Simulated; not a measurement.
Cd2+, configuration [Ar] 3d10 4s1 4p6 4d10 5p1 (not the ground configuration).

Calculated with a radial shooting solver on a logarithmic mesh with Libxc functionals: scalar-relativistic Kohn-Sham, TASK exchange with Perdew-Wang LDA correlation, spin-polarised, spherical densities, finite nucleus; open shells are filled with parallel spins first (spin-orbit coupling, left out, can overturn this in heavy ions); meta-GGA in the generalised Kohn-Sham scheme; Fermi nuclear charge, rms radius 4.6087 fm.

Energy parts (eV):
| part | energy |
|---|---|
| total | -152079.577 |
| kinetic | 158215.925 |
| electron-nucleus | -366481.144 |
| Hartree | 60331.652 |
| exchange-correlation | -4146.009 |

Orbitals (lengths in bohr, moments of r in powers of bohr; r(90%) holds 90 % of the orbital's charge):
orbital  occ.  eigenvalue (eV)      <r^4>  r(90%)      <r>   <1/r>
1s up       1        -26609.62  4.086e-06  0.0546  0.03043   50.60
1s down     1        -26609.14  4.086e-06  0.0546  0.03043   50.60
2s up       1        -3995.504  0.0007220   0.204   0.1318   11.52
2s down     1        -3995.224  0.0007220   0.204   0.1318   11.52
2p up       3        -3587.082  0.0005182   0.187   0.1150   11.11
2p down     3        -3586.758  0.0005182   0.187   0.1150   11.11
3s up       1        -775.7915    0.03313   0.528   0.3583   4.072
3s down     1        -775.3648    0.03305   0.527   0.3582   4.073
3p up       3        -641.0234    0.03528   0.537   0.3570   3.877
3p down     3        -640.5387    0.03517   0.537   0.3568   3.878
3d up       5        -429.4313    0.03322   0.529   0.3346   3.644
3d down     5        -428.8845    0.03305   0.528   0.3343   3.646
4s up       1        -138.5324      1.141    1.27   0.8776   1.578
4p up       3         -98.0658      1.673    1.40   0.9513   1.430
4p down     3         -96.6007      1.705    1.41   0.9569   1.420
4d up       5         -38.7878      5.115    1.83    1.182   1.129
4d down     5         -37.5586      4.837    1.82    1.181   1.124
5p up       1         -16.6589      131.7    4.19    2.883  0.4409

The highest occupied level is 5p up at -16.659 eV. Summed over all electrons, <r^2> = 35.65 bohr^2, which gives a Langevin (diamagnetic) susceptibility term of -28.2 x 10^-6 cm^3/mol. The density falls to 0.001 e/bohr^3 at r = 3.94 bohr.

Empty levels of this run are not shown, since the potential may be unsettled where no density lies.

Timing: the calculation behind this took 0.27 s of wall time on one thread (processor not recorded).
